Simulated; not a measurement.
Reactions of C2H9ClSi2 (`C[SiH](C)[SiH2]Cl`).

Computed with an electronic-structure code on PBE0-D4/def2-TZVP structures; ΔE is electronic, products minus reactants. CBS: MP2 limit from def2 TZ/QZ plus the TZ coupled-cluster correction, frozen cores. This one scheme is used for every species. Elements past krypton have def2 core potentials. For Ge, Sn, Ti outer-core shells are correlated without core-valence functions, which leaves a few kJ/mol of doubt a bond. Scalar relativity is left out up to krypton. Each species was taken in one conformer, which may not be the lowest.

```
                                                                                         reaction  CCSD/CBS(def2) (kJ/mol)  HF/CBS(def2) (kJ/mol)  CCSD(T)/CBS(def2) (kJ/mol)
                                     `C[SiH](C)[SiH2]Cl` + `CCNC` → `CCN(C)C` + `C[SiH2][SiH2]Cl`                       63                     62                          62
`C[SiH](C)[SiH2]Cl` + `[OH][Ti]([SH])([Cl])[Cl]` → `C[O][Ti]([SH])([Cl])[Cl]` + `C[SiH2][SiH2]Cl`                       74                     58                          73
               `C[SiH](C)[SiH2]Cl` + `O[SiH2][O][GeH3]` → `CO[SiH2][O][GeH3]` + `C[SiH2][SiH2]Cl`                      101                     81                         103
                `C[SiH](C)[SiH2]Cl` + `B[N]([GeH3])C=C` → `C=C[N]([GeH3])[SiH2]Cl` + `B[SiH](C)C`                      101                     91                         103
                         `C[SiH](C)[SiH2]Cl` + `[NH2][AlH2]` → `C[SiH](C)[NH][AlH2]` + `[SiH3]Cl`                      -62                    -79                         -61
                `C[SiH](C)[SiH2]Cl` + `O[SiH2]S[SiH2]F` → `O[SiH2]S[SiH2]Cl` + `C[SiH](C)[SiH2]F`                       12                     13                          12
                `C[SiH](C)[SiH2]Cl` + `CS[Si](F)(Cl)Cl` → `F[Si](Cl)(Cl)S[SiH2]Cl` + `C[SiH](C)C`                     -116                   -115                        -116
                         `C[SiH](C)[SiH2]Cl` + `CC[NH][SnH3]` → `CCN[SiH2]Cl` + `C[SiH](C)[SnH3]`                     -107                   -110                        -105
                              `C[SiH](C)[SiH2]Cl` + `BN[SiH3]` → `BN[SiH](C)C` + `[SiH3][SiH2]Cl`                      -11                    -10                         -11
```

Largest T1 diagnostic: 0.026, for `[OH][Ti]([SH])([Cl])[Cl]`, so its coupled-cluster energy is less sure.

Wall-clock times of runs on species here (5 to 16 atoms): PBE0-D4/def2-TZVP relaxation (26 runs), 5.5 s to 1.7 min each on 2 to 4 threads, plus one NVIDIA H100 GPU for 9 of the runs; PBE0-D4/def2-TZVP vibrational analysis (16 runs), 13 s to 7.8 min each on 2 to 4 threads, plus one NVIDIA H100 GPU for one of the runs. They ran on various AMD EPYC, Arm Neoverse and Intel Xeon processors (where recorded). Some hosts and some GPUs were shared, and the program was a development build.
